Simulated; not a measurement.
`O[BH][AlH2]` + `[SiH3][AlH][SH]` → `[AlH2][S][AlH][SiH3]` + `BO` at 500 K and 1 bar (cleavage of the Al–B bond).

Isolated molecules relaxed with PBE0-D4/def2-TZVP; ΔE leaves out vibrations. CCSD(T)/CBS is the MP2 limit (def2-TZVPP, def2-QZVPP) plus CCSD(T) − MP2 in def2-TZVPP, frozen cores. This one scheme is used for every species. One conformer a species, not always the lowest. Close contacts that the SMILES don't draw, and that count in the energies: H···Al 2.01 Å in `[AlH2][S][AlH][SiH3]`.

```json
{"species": "`O[BH][AlH2]`", "CCSD(T)/CBS energy (Eh)": "-344.38728", "H − E (kJ/mol)": "139.8", "S (J/(mol·K))": "342.5"}
{"species": "`[SiH3][AlH][SH]`", "CCSD(T)/CBS energy (Eh)": "-931.90162", "H − E (kJ/mol)": "149.9", "S (J/(mol·K))": "399.6"}
{"species": "`[AlH2][S][AlH][SiH3]`", "CCSD(T)/CBS energy (Eh)": "-1174.55075", "H − E (kJ/mol)": "180.4", "S (J/(mol·K))": "443.9"}
{"species": "`BO`", "CCSD(T)/CBS energy (Eh)": "-101.80414", "H − E (kJ/mol)": "113.6", "S (J/(mol·K))": "256.0"}
```

H − E and S are ideal-gas, rigid-rotor, harmonic terms from PBE0-D4/def2-TZVP, for one conformer and one mirror image of each species. 1 Eh = 2625.50 kJ/mol, R = 8.31446 J/(mol·K).

By hand: ΔE, ΔH, ΔS and ΔG.

ΔE = (-1174.55075) + (-101.80414) − (-344.38728) − (-931.90162) = -0.06599 Eh = -173.3 kJ/mol. Δ(H − E) = 180.4 + 113.6 − 139.8 − 149.9 = 4.3, so ΔH = -169.0 kJ/mol. ΔS = 443.9 + 256.0 − 342.5 − 399.6 = -42.2 J/(mol·K). ΔG = -169.0 − 500 × (-42.2)/1000 = -147.9 kJ/mol.

By hand: the equilibrium constant, and the temperature at which ΔG would vanish if ΔH and ΔS stayed fixed.

log₁₀ K = −ΔG/(RT ln 10) = 15.5. ΔG = 0 at ΔH/ΔS = 4005 K, far beyond where these terms or the molecules hold.

ΔH outweighs TΔS. A doubt of 5 kJ/mol in ΔE shifts log₁₀ K by 0.5 here. Other conformers and mirror images would add mixing entropy, several J/(mol·K) or more a flexible species. Modes under 60 cm⁻¹, often nearly free rotors, make the harmonic entropy too high. These are equilibria of isolated gas molecules and say nothing of rates. Largest T1 diagnostic: 0.014 (customary marks: 0.02 for closed shells, 0.045 for open ones).

Wall times of runs on species here (5 to 10 atoms): PBE0-D4/def2-TZVPP single point (4 runs), 0.65 to 8.5 s each; PBE0-D4/def2-TZVP relaxation (4 runs), 3.9 s to 2.3 min each; MP2/def2-QZVPP single point (3 runs), 3.4 to 48 s each; CCSD(T)/def2-TZVPP single point (4 runs), 2.5 s to 10 min each; CCSD(T)/def2-QZVPP single point, 37 s; PBE0-D4/def2-TZVP vibrational analysis (4 runs), 13 s to 4.4 min each. They ran on 2 threads of various AMD EPYC and Arm Neoverse processors (where recorded). Some hosts were shared, so the times are rough. The program was a development build.
